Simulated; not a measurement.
At5+, 80 electrons, occupied as [Hg] (the NIST ground configuration). Method: scalar-relativistic Kohn-Sham, r2SCAN, spin-unpolarised, spherical densities, finite nucleus; meta-GGA in the generalised Kohn-Sham scheme; Fermi nuclear charge, rms radius 5.5391 fm; computed with a radial shooting solver on a logarithmic mesh with Libxc functionals.

Normalised radial functions P(r) = r R(r), r in bohr:

| r | 6s |
|---|---|
| 0.001633 | 0.0662 |
| 0.002515 | 0.0845 |
| 0.003906 | 0.1019 |
| 0.006016 | 0.1102 |
| 0.009341 | 0.0956 |
| 0.01439 | 0.0416 |
| 0.02234 | -0.0583 |
| 0.03441 | -0.1548 |
| 0.05301 | -0.1329 |
| 0.0823 | 0.0851 |
| 0.1268 | 0.2356 |
| 0.1968 | -0.0743 |
| 0.3032 | -0.3253 |
| 0.4708 | 0.2272 |
| 0.7252 | 0.4338 |
| 1.117 | -0.4391 |
| 1.734 | -0.9015 |
| 2.672 | -0.4139 |
| 4.148 | -0.0461 |

6s: eigenvalue -68.982 eV, 5 radial nodes at r = 0.0176, 0.0714, 0.184, 0.410, 0.926 bohr, <r> = 1.77 bohr, 90 % of the charge inside 2.50 bohr.

The run behind this needed 0.11 s of wall time on one thread (processor not recorded).
